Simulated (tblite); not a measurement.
Species: C₃H₇ClO₃Si.
Atom-mapped SMILES: `[CH3:1][O:2][Si:3]([Cl:4])([CH:5]=[O:6])[O:7][CH3:8]` (hydrogens: H9, H10, H11 on C1; H12 on C5; H13, H14, H15 on C8)

Computed with GFN2-xTB (tblite), gas phase: L-BFGS steps from a force-field or distance-geometry start until the largest atomic force falls under 0.01 eV/Å.

At the end of the run (lengths in Å): Si3–O7 1.606, Si3–C5 1.918, O2–Si3 1.616, Si3–Cl4 2.023, O7–C8 1.408, C1–O2 1.410, C8–H13 1.090, Si3–O7–C8 130.8°, C1–O2–Si3 130.1°, O2–Si3–O7 109.4°, O2–Si3–Cl4 109.8°, C1–O2–Si3–Cl4 -62°, O2–Si3–C5–O6 -41°, O2–Si3–O7–C8 64°, H12–C5–Si3–O2 138°, H9–C1–O2–Si3 65°.

Problem. These geometries were met on the way; a selection of coordinates is given. Order them by energy above the end point, lowest first.
A. Si3–O7 1.608, Si3–C5 1.930, O2–Si3 1.625, Si3–Cl4 1.999, O7–C8 1.407, C1–O2 1.410, C8–H13 1.090, Si3–O7–C8 133.5°, C1–O2–Si3 131.4°, O2–Si3–O7 107.6°, O2–Si3–Cl4 111.2°, C1–O2–Si3–Cl4 -57°, O2–Si3–C5–O6 -117°, O2–Si3–O7–C8 -4°, H12–C5–Si3–O2 63°, H9–C1–O2–Si3 43°
B. Si3–O7 1.629, Si3–C5 1.908, O2–Si3 1.624, Si3–Cl4 1.969, O7–C8 1.401, C1–O2 1.394, C8–H13 1.097, Si3–O7–C8 116.7°, C1–O2–Si3 129.3°, O2–Si3–O7 104.4°, O2–Si3–Cl4 111.9°, C1–O2–Si3–Cl4 -52°, O2–Si3–C5–O6 -137°, O2–Si3–O7–C8 -12°, H12–C5–Si3–O2 45°, H9–C1–O2–Si3 34°
C. Si3–O7 1.616, Si3–C5 1.946, O2–Si3 1.627, Si3–Cl4 2.000, O7–C8 1.415, C1–O2 1.402, C8–H13 1.089, Si3–O7–C8 123.7°, C1–O2–Si3 129.2°, O2–Si3–O7 100.9°, O2–Si3–Cl4 110.7°, C1–O2–Si3–Cl4 -56°, O2–Si3–C5–O6 -134°, O2–Si3–O7–C8 -13°, H12–C5–Si3–O2 44°, H9–C1–O2–Si3 38°
D. Si3–O7 1.732, Si3–C5 1.842, O2–Si3 1.685, Si3–Cl4 2.056, O7–C8 1.381, C1–O2 1.379, C8–H13 1.119, Si3–O7–C8 107.2°, C1–O2–Si3 116.6°, O2–Si3–O7 106.3°, O2–Si3–Cl4 116.3°, C1–O2–Si3–Cl4 -53°, O2–Si3–C5–O6 -140°, O2–Si3–O7–C8 -11°, H12–C5–Si3–O2 39°, H9–C1–O2–Si3 38°
E. Si3–O7 1.604, Si3–C5 1.906, O2–Si3 1.640, Si3–Cl4 1.996, O7–C8 1.439, C1–O2 1.430, C8–H13 1.072, Si3–O7–C8 109.2°, C1–O2–Si3 122.7°, O2–Si3–O7 108.9°, O2–Si3–Cl4 116.2°, C1–O2–Si3–Cl4 -48°, O2–Si3–C5–O6 -140°, O2–Si3–O7–C8 -8°, H12–C5–Si3–O2 43°, H9–C1–O2–Si3 33°

Solution. A (0.140 eV), C (0.228 eV), B (0.367 eV), E (0.690 eV), D (1.185 eV).

```csv
step,E above end (eV),"rms distance from the end, all atoms (Å)",largest force (eV/Å),rms shift of all bonds from the end (Å)
45,0.140,0.665,0.099,0.008
11,0.228,0.804,0.218,0.012
6,0.367,0.813,0.753,0.018
2,0.690,0.831,1.498,0.016
0,1.185,0.836,3.211,0.048
```

Rows stand in the order of the answer.

The GFN2-xTB geometry optimisation behind this (15 atoms in its input) took 2 s on one thread of Arm Neoverse N1, with a peak memory of 0.18 GiB. The host was shared, so the time is rough.
